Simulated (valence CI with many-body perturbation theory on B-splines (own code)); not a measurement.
## Questions on Lv LXXXVI

Method: valence CI with perturbative core correlation (CI+MBPT): three valence electrons over a frozen Dirac-Fock core [Ar] 3d10, radial functions for each j: 11 s, 11 p, 10 d, 8 f, 5 g, 2 h, with the one-electron correlation potential Σ1 (screened to all orders), the two-electron term Σ2, the three-electron term Σ3, Breit, model QED; selected single and double excitations, second order for the rest, scaled by the run's own slope (own B-spline code, finite nucleus).

The last digits are not significant, and no measured levels were compared; by estimate large intervals hold to a few tenths of a per cent, small ones and those within an open d or f shell to about a per cent. The list stops below the first excitations out of the core. The start configuration was taken from a lighter ion of the sequence.

Levels are named by their leading jj configuration (3d3/2^4 stands for four electrons in 3d with j = 3/2), which in mixed levels can hold well under half, so a name can repeat and another be missing.

Rates and lifetimes use the calculated energies. Strong lines usually hold to 10 to 20 %, long lifetimes can be off by a factor of two.

What is the ground level?

(4s^2 4p1/2) J=1/2, composition 100 % 4s2 4p 2P°, g = 0.641.

Among levels below 27606 × 10³ cm⁻¹, which E1 lines absorb most strongly from the ground level?

to (4s^2 4d3/2) J=3/2 at 0.8155 nm, f = 1.33; to (4s 4p1/2 4p3/2) J=3/2 at 0.8707 nm, f = 0.740; to (4s 4p1/2 4p3/2) J=1/2 at 0.8688 nm, f = 0.611.

Where does the other parity begin?

At (4s 4p1/2^2) J=1/2, 1772.0 × 10³ cm⁻¹.

What is the ionisation energy?

8659 eV.

How well does LS coupling describe the low levels?

Among the lowest 20 levels the leading LS term, summed over configurations, holds 64 % on average. For single configurations the figures are 63 % in LS and 99 % in jj coupling. Terms mix most in the J = 3/2 level at 14050 × 10³ cm⁻¹, where the leading one holds 34 %.

Cost: the calculation behind this took 1.9 min of wall time on one thread of Arm Neoverse N1. The host was shared with other jobs, which can slow a run.
